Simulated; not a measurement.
# C2H6AlN (SMILES CC#[N+][AlH3-]): the energy to break a bond

The species is C2H6AlN (10 atoms), meant as a singlet with charge 0. SMILES: `CC#[N+][AlH3-]`. The shape was relaxed beforehand at B3LYP/def2-SVP.

```xyz
10

C    -1.0092    1.5586   -1.2281
C    -0.3477    0.5409   -0.4291
N     0.1774   -0.2666    0.2050
Al    1.1117   -1.7008    1.3325
H    -1.5169    2.2790   -0.5690
H    -1.7529    1.0890   -1.8896
H    -0.2673    2.0922   -1.8415
H     0.5485   -3.0089    0.6045
H     0.5054   -1.3363    2.7670
H     2.6339   -1.2980    1.0513
```

Wanted: the dissociation energy of the C2–C1 bond into doublet CH3AlN and doublet CH3 (shapes relaxed at B3LYP/def2-SVP, no zero-point term). 1 Eh = 2625.50 kJ/mol = 27.2114 eV. Totals in Eh; open shells run unrestricted unless said.

```
                               level  program      C2H6AlN  doublet CH3AlN  doublet CH3
                        PBE/def2-SVP  unnamed  -376.485601     -336.575450   -39.740215
                    wB97M-V/def2-SVP  unnamed  -376.716169     -336.779207   -39.767603
MP2/def2-SVP, 8 core orbitals frozen  unnamed  -375.917370     -336.081746   -39.659373
```

Task: Work out the dissociation energy at each level.

Result: 
1. PBE/def2-SVP: (-336.575450) + (-39.740215) − (-376.485601) = 0.169936 Eh = 446.2 kJ/mol = 4.62 eV.
2. wB97M-V/def2-SVP: (-336.779207) + (-39.767603) − (-376.716169) = 0.169359 Eh = 444.7 kJ/mol = 4.61 eV.
3. MP2/def2-SVP: (-336.081746) + (-39.659373) − (-375.917370) = 0.176251 Eh = 462.7 kJ/mol = 4.80 eV.

The levels span 445 to 463 kJ/mol; no measured value is set beside them. A bond enthalpy at 298 K also holds the loss of zero-point energy and thermal terms.

Timing: 9 timed runs behind this (inputs of 4 to 10 atoms) took 0.1 to 11 s of wall time each (median 1.5 s), on one thread of Arm Neoverse V1. Launch command of the longest: `dft run in.yaml --threads 1 --pin off --max-ram 3480MiB --events-out events.jsonl --progress --plain --runs-dir runs`. The hosts were shared, and the program was a development build.
